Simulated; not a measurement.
Question: All-electron calculation, scalar-relativistic Kohn-Sham, LB94 model potential, spin-unpolarised, spherical densities, finite nucleus; Fermi nuclear charge, rms radius of each element as measured or else 0.836 A^(1/3) + 0.57 fm. Program: a radial shooting solver on a logarithmic mesh with Libxc functionals. Response by self-consistent Sternheimer equations with the Hartree and adiabatic LDA kernel, the relativistic mass of each level held fixed and spin-orbit coupling left out. For heavy and open-shell atoms this level of theory can miss by tens of per cent. Estimate the static dipole polarisabilities of No+ ([Rn] 5f14 7s1) and Ni2+ ([Ar] 3d8) and the C6 coefficients of the three pairs.

Answer: alpha = 30.22 and 2.996 bohr^3; C6 = 236.3 (No+-No+), 40.23 (No+-Ni2+), 8.383 (Ni2+-Ni2+) hartree bohr^6.

Run times: of two timed runs behind this, the shorter took 0.3 s of wall time and the longer 1 s, on one thread (processor not recorded).
